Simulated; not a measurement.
These are B3LYP-D3(BJ)/def2-SVPD // PBE0-D3(BJ)/def2-SVP values and carry that method's errors. Isolated molecules, 0 K electronic values unless said otherwise. B3LYP has the VWN-RPA correlation part, as in Gaussian.

Reference species: B12 (quasi-planar) (neutral, multiplicity 1).

dipole moment: 1.94 D
vertical ionisation energy (Delta-SCF): 8.78 eV
LUMO: -3.55 eV

Changed species: B20 double ring.

Task: Give the shifts of the dipole moment, vertical ionisation energy (Delta-SCF) and LUMO.

Result: the dipole moment decreases by 1.94 D, to 0.00 D; the vertical ionisation energy (Delta-SCF) falls by 1.42 eV, to 7.36 eV; the LUMO increases by 0.07 eV, to -3.48 eV.
